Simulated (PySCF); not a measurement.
An unknown is described by computed data only.

Formula: C3H8BNO2.

* Triplet: lowest triplet excitation (Tamm–Dancoff): 3.63 eV [TDA CAM-B3LYP/def2-SVPD]
* NMR, other nuclei: isotropic shieldings of nuclei other than C and H, by class: 74 (1 B), -170 (1 N), 256 (2 O) ppm [GIAO CAM-B3LYP/pcSseg-2]
* 1H NMR: chemical shifts (computed TMS as zero) by class: 8.23 (1 H), 8.10 (1 H), 3.60 (6 H) ppm [GIAO CAM-B3LYP/pcSseg-2]
* Couplings: largest of the computed one-bond spin–spin couplings (means over like bonds): 13C–1H +185.1, 13C–1H +168.7, 13C–1H +148.0 (×6), 15N–11B -28.7, 17O–13C +17.6 (×2), 17O–11B -17.1 (×2), 15N–13C -12.9 Hz [B3LYP/pcJ-1, spin–dipole term left out for some pairs]
* UV, strongest line: among the 10 lowest singlet transitions: S7 at 7.95 eV (156 nm, f = 0.306) [TDDFT CAM-B3LYP/def2-SVPD]
* 13C NMR: chemical shifts (computed TMS as zero) by class: 172.1 (1 C), 54.0 (2 C) ppm [GIAO CAM-B3LYP/pcSseg-2]
* Rotational structure: rotational constants A, B, C: 3.107, 2.363, 1.404 GHz [PBE0-D3(BJ)/def2-SVP]
* Polarisability: 66.8 au [CAM-B3LYP/def2-SVPD]
* Valence photoelectron: vertical ionisation energy: 9.46 eV [ΔSCF CAM-B3LYP/def2-SVPD]
* Dipole: 1.44 D [CAM-B3LYP/def2-SVPD]

Electronic properties: PySCF, gas phase, density fitting. Levels stand in brackets. One conformer (not necessarily the lowest) at the PBE0-D3(BJ)/def2-SVP geometry, without solvent, vibrations or thermal averaging. Each NMR value is the plain mean over a class of atoms that symmetry, rotation or inversion makes alike.

Question: Give a SMILES that accounts for the data.

Answer: Numbering: `[CH2:1]=[N:2][B:3]([O:4][CH3:5])[O:6][CH3:7]`. 3 carbons fall into 2 classes; from least to most shielded: C=N carbon [C1] (172.1 ppm), methoxy carbon [C5/C7] (54.0 ppm, 2 C). Hydrogen classes from least to most shielded: 1 H on a C=N carbon, C1 (8.23 ppm), 1 H on a C=N carbon, C1 (8.10 ppm), 6 H on 2 methoxy carbons, C5/C7 (3.60 ppm, a mean of values up to 0.7 ppm apart in this geometry). The other shieldings belong to: 74 ppm, three-coordinate boron [B3]; -170 ppm, C=N nitrogen [N2]; 256 ppm, boron-bound oxygen [O4/O6]. The couplings run between: +185.1 Hz, C=N carbon [C1] and its hydrogen; +168.7 Hz, C=N carbon [C1] and its hydrogen; +148.0 Hz, methoxy carbon [C5] and its hydrogen (with 5 like pairs); -28.7 Hz, C=N nitrogen [N2] and three-coordinate boron [B3]; +17.6 Hz, boron-bound oxygen [O4] and methoxy carbon [C5] (with 1 like pair); -17.1 Hz, boron-bound oxygen [O4] and three-coordinate boron [B3] (with 1 like pair); -12.9 Hz, C=N nitrogen [N2] and C=N carbon [C1]. The first electron is taken from the HOMO, whose largest Löwdin shares are 0.54 on the C=N nitrogen, 0.16 on the C=N carbon, 0.07 on the three-coordinate boron and 0.07 on a hydrogen on a C=N carbon. The optimised geometry has point group C1 and is an asymmetric top. Structure: `COB(N=C)OC`. The assignments are read from this structure; whether some other isomer fits the data as well wasn't checked.

The values belong to the conformer `[CH2:1]=[N:2][B:3]([O:4][CH3:5])[O:6][CH3:7]`: C1–N2–B3–O4 65°, N2–B3–O4–C5 173°, N2–B3–O6–C7 4°.

Wall time of the runs with 15 atoms in the input: B3LYP/pcJ-1 indirect spin-spin coupling, 1.8 min; PBE0-D3(BJ)/def2-SVP geometry optimisation, 1.9 min; CAM-B3LYP/pcSseg-2 NMR shielding, 2.7 min; TDDFT CAM-B3LYP/def2-SVPD, 5 min. They ran on one thread of Arm Neoverse N1. The times give a sense of scale, and aren't a controlled comparison. The hosts were shared with other jobs.
